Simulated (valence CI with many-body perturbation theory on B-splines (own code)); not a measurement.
# Mt102+: what each term of the Hamiltonian does

Computed by configuration interaction combined with many-body perturbation theory (CI+MBPT): five valence electrons over a frozen Dirac-Fock core [He], a basis of 9 s, 9 p, 8 d, 6 f, 3 g, 1 h functions for each j, with the one-electron correlation potential Σ1 (screened to all orders), the two-electron term Σ2, the three-electron term Σ3, Breit, model QED; selected single and double excitations, second order for the rest (own B-spline code, finite nucleus).

The last digits are not significant, and no measured levels were compared; by estimate large intervals hold to a few tenths of a per cent, small ones and those within an open d or f shell to about a per cent. Among the levels kept, up to 1600 cm⁻¹ of a level comes from second order outside the variational space, and about a tenth of that is noise between levels of different J, which matters for small intervals.

Each rung adds one term. CI alone is the Dirac-Coulomb CI over the frozen core; QED comes last and gives the full result, which names the levels. Energies are above (2s^2 2p1/2^2 2p3/2) J=3/2 on the same rung, in eV.

Levels are named by their leading jj configuration (3d3/2^4 stands for four electrons in 3d with j = 3/2), which in mixed levels can hold well under half, so a name can repeat and another be missing. Letters in brackets count levels of one name in rising energy.

| Level | CI alone | Σ1 | Σ2 | Σ3 | Breit | QED | Full |
| --- | --- | --- | --- | --- | --- | --- | --- |
| (2s^2 2p1/2 2p3/2^2) J=3/2 | 9677 | +0.9 | +0.2 | -0.3 | -120.4 | -3.1 | 9554 |
| (2s^2 2p1/2 2p3/2^2) J=5/2 | 9724 | +0.9 | +0.3 | -0.4 | -154.2 | -3.1 | 9567 |
| (2s^2 2p1/2 2p3/2^2) J=1/2 | 9788 | +0.9 | +0.5 | -0.4 | -110.1 | -3.1 | 9676 |
| (2s 2p1/2^2 2p3/2^2) J=5/2 | 10316 | 0.0 | -0.5 | -0.5 | -60.9 | -76.0 | 10178 |
| (2s 2p1/2^2 2p3/2^2) J=1/2 | 10471 | 0.0 | -0.5 | -0.6 | -22.4 | -76.2 | 10372 |
| (2s 2p1/2^2 2p3/2^2) J=3/2 | 10494 | 0.0 | -0.8 | -0.7 | -41.2 | -76.2 | 10375 |
| (2s^2 2p1/2^2 3s) J=1/2 | 18212 | +0.2 | +0.5 | -0.3 | -16.5 | +9.4 | 18205 |
| (2s^2 2p1/2^2 3p1/2) J=1/2 | 18400 | 0.0 | +0.3 | -0.3 | +7.4 | -12.3 | 18395 |
| (2s^2 2p3/2^3) J=3/2 | 19524 | +1.8 | +0.4 | -0.6 | -226.8 | -7.0 | 19292 |
| (2s 2p1/2 2p3/2^3) J=3/2 [a] | 20044 | +0.9 | 0.0 | -0.7 | -154.7 | -79.6 | 19810 |
| (2s 2p1/2 2p3/2^3) J=5/2 | 20123 | +0.9 | -0.2 | -0.7 | -196.9 | -79.5 | 19847 |
| (2s 2p1/2 2p3/2^3) J=3/2 [b] | 20241 | +0.9 | -0.3 | -0.9 | -171.2 | -79.7 | 19990 |
| (2s 2p1/2 2p3/2^3) J=1/2 | 20227 | +0.9 | -0.3 | -0.9 | -154.4 | -79.7 | 19993 |
| (2p1/2^2 2p3/2^3) J=3/2 | 20915 | 0.0 | -1.2 | -1.0 | -76.9 | -152.0 | 20684 |
| (2s^2 2p1/2^2 3p3/2) J=3/2 | 21264 | +0.2 | +0.2 | -0.3 | -27.1 | -11.9 | 21225 |
| (2s^2 2p1/2^2 3d3/2) J=3/2 | 21407 | +0.3 | +0.3 | -0.3 | -26.0 | -16.2 | 21365 |
| (2s^2 2p1/2^2 3d5/2) J=5/2 | 22004 | +0.3 | +0.3 | -0.3 | -38.0 | -15.1 | 21951 |
| (2s^2 2p1/2^2 4s) J=1/2 | 27557 | +0.2 | +0.4 | -0.3 | -33.4 | -6.0 | 27518 |
| (2s^2 2p1/2^2 4p1/2) J=1/2 | 27633 | +0.2 | +0.4 | -0.3 | -27.8 | -14.7 | 27590 |
| (2s^2 2p1/2 2p3/2 3s) J=3/2 [a] | 27949 | +1.1 | +0.4 | -0.6 | -144.3 | +6.3 | 27812 |
| (2s^2 2p1/2 2p3/2 3s) J=5/2 | 27990 | +1.1 | +0.5 | -0.6 | -174.8 | +6.4 | 27822 |
| (2s^2 2p1/2 2p3/2 3s) J=1/2 | 27967 | +1.1 | +0.5 | -0.6 | -146.1 | +6.4 | 27829 |
| (2s^2 2p1/2 2p3/2 3s) J=3/2 [b] | 28000 | +1.1 | +0.4 | -0.6 | -169.1 | +6.3 | 27838 |
| (2s^2 2p1/2 2p3/2 3p1/2) J=1/2 | 28129 | +0.9 | +0.6 | -0.6 | -122.0 | -15.4 | 27992 |
| (2s^2 2p1/2 2p3/2 3p1/2) J=3/2 [a] | 28143 | +0.9 | +0.3 | -0.6 | -133.6 | -15.4 | 27995 |
| (2s^2 2p1/2 2p3/2 3p1/2) J=5/2 | 28172 | +0.9 | +0.5 | -0.6 | -158.1 | -15.4 | 28000 |
| (2s^2 2p1/2 2p3/2 3p1/2) J=3/2 [b] | 28255 | +0.9 | +0.1 | -0.6 | -130.4 | -15.9 | 28109 |
| (2s 2p1/2^2 2p3/2 3s) J=5/2 | 28519 | +0.2 | -0.2 | -0.7 | -80.2 | -66.8 | 28371 |
| (2s 2p1/2^2 2p3/2 3s) J=3/2 [a] | 28570 | +0.2 | -0.3 | -0.7 | -74.6 | -66.4 | 28428 |
| (2s 2p1/2^2 2p3/2 3s) J=1/2 | 28677 | +0.2 | -0.4 | -0.8 | -62.7 | -67.0 | 28546 |
| (2s 2p1/2^2 2p3/2 3s) J=3/2 [b] | 28699 | +0.2 | -0.5 | -0.8 | -60.6 | -67.0 | 28571 |

The middle columns are the shifts that each term adds.

(1) How does the ionisation energy move along the ladder, and which term matters most?

Results:

(1) CI alone 38354, + Σ1 38354, + Σ2 38355, + Σ3 38355, + Breit 38315, + QED 38299 eV. The largest step is Breit, -40 eV. NIST lists 38300 ± 500 eV (theoretical).

The calculation behind this took 2.8 min on one thread of Arm Neoverse V1. The host was shared with other jobs, which can slow a run.
